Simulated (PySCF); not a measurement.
**Excitation energy of Po⁺ by level of theory**

Po⁺ [Xe] 4f14 5d10 6s2 6p3 (4S) → Po⁺ [Xe] 4f14 5d10 6s1 6p3 6d1 (6D), as a difference of total energies. Computed with PySCF 2.14 in aug-cc-pVQZ-PP with ECP60MDF (7s7p5d3f2g, 92 functions), with scalar relativity through the core potential. Correlated levels: valence: 5s2 5p6 5d10 frozen. The calculations carry no spin-orbit coupling.

```csv
method,excitation energy (eV)
UHF,17.942
MP2 (valence),18.902
SCS-MP2 (valence),19.253
CCSD (valence),18.978
CCSD(T) (valence),19.016
```

**Question.** How much does correlation contribute at CCSD(T) (valence)?

**Answer.** 19.016 − (17.942) = 1.074 eV, measured against UHF.

Spin-orbit coupling is strong in these open shells (close to jj coupling). The scalar numbers leave it out and a first-order estimate fails, so it can dominate the gap to the real levels.

The promoted electron is Rydberg-like, and one or two diffuse shells describe it only roughly, which tends to raise the upper state.
